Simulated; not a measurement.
Results of a calculation; reference values are marked as such.
Species: the protactinium ion Pa3+. Configuration: [Rn] 5f2.

Code: a radial shooting solver on a logarithmic mesh with Libxc functionals. Model: Dirac Kohn-Sham, PBE, spin-unpolarised, spherical densities, finite nucleus; open shells are shared between the two j in proportion to 2j + 1; Fermi nuclear charge, rms radius 5.6995 fm.

Energy parts (eV):
| part | energy |
|---|---|
| total | -742464.29 |
| kinetic | 902836.22 |
| electron-nucleus | -1908222.08 |
| Hartree | 275664.49 |
| exchange-correlation | -12742.93 |

Orbitals (lengths in bohr, moments of r in powers of bohr; r(max) is where P^2 peaks; r(90%) holds 90 % of the orbital's charge):
| orbital | occ. | eigenvalue (eV) | r(max) | r(90%) | small-component weight |
|---|---|---|---|---|---|
| 1s1/2 | 2 | -112651.3 | 0.008290 | 0.0257 | 1.24e-01 |
| 2s1/2 | 2 | -20971.22 | 0.04938 | 0.0909 | 2.92e-02 |
| 2p1/2 | 2 | -20234.89 | 0.03532 | 0.0788 | 2.93e-02 |
| 2p3/2 | 4 | -16609.92 | 0.04413 | 0.0922 | 2.49e-02 |
| 3s1/2 | 2 | -5289.822 | 0.1393 | 0.221 | 1.00e-02 |
| 3p1/2 | 2 | -4950.765 | 0.1290 | 0.213 | 9.97e-03 |
| 3p3/2 | 4 | -4118.054 | 0.1465 | 0.238 | 8.66e-03 |
| 3d3/2 | 4 | -3571.655 | 0.1128 | 0.213 | 8.56e-03 |
| 3d5/2 | 6 | -3401.673 | 0.1174 | 0.220 | 8.23e-03 |
| 4s1/2 | 2 | -1353.940 | 0.3103 | 0.467 | 3.61e-03 |
| 4p1/2 | 2 | -1200.847 | 0.3062 | 0.470 | 3.51e-03 |
| 4p3/2 | 4 | -985.0108 | 0.3403 | 0.521 | 3.01e-03 |
| 4d3/2 | 4 | -738.5836 | 0.3284 | 0.531 | 2.80e-03 |
| 4d5/2 | 6 | -698.7544 | 0.3382 | 0.546 | 2.68e-03 |
| 4f5/2 | 6 | -375.2393 | 0.2887 | 0.559 | 2.34e-03 |
| 4f7/2 | 8 | -364.9727 | 0.2931 | 0.567 | 2.29e-03 |
| 5s1/2 | 2 | -315.0395 | 0.6477 | 0.965 | 1.14e-03 |
| 5p1/2 | 2 | -256.0817 | 0.6672 | 1.01 | 1.05e-03 |
| 5p3/2 | 4 | -205.8841 | 0.7390 | 1.13 | 8.81e-04 |
| 5d3/2 | 4 | -119.2701 | 0.8025 | 1.30 | 6.91e-04 |
| 5d5/2 | 6 | -111.8647 | 0.8264 | 1.34 | 6.54e-04 |
| 6s1/2 | 2 | -67.4893 | 1.387 | 2.13 | 2.77e-04 |
| 6p1/2 | 2 | -50.4804 | 1.514 | 2.40 | 2.23e-04 |
| 6p3/2 | 4 | -42.0437 | 1.700 | 2.70 | 1.77e-04 |
| 5f5/2 | 0.857143 | -24.5156 | 1.099 | 2.37 | 2.77e-04 |
| 5f7/2 | 1.14286 | -23.7629 | 1.121 | 2.43 | 2.65e-04 |

The highest occupied level is 5f7/2 at -23.763 eV. The electron density at the nucleus is 5.723e+06 e/bohr^3.

The calculation behind this took 0.16 s on one thread (processor not recorded).
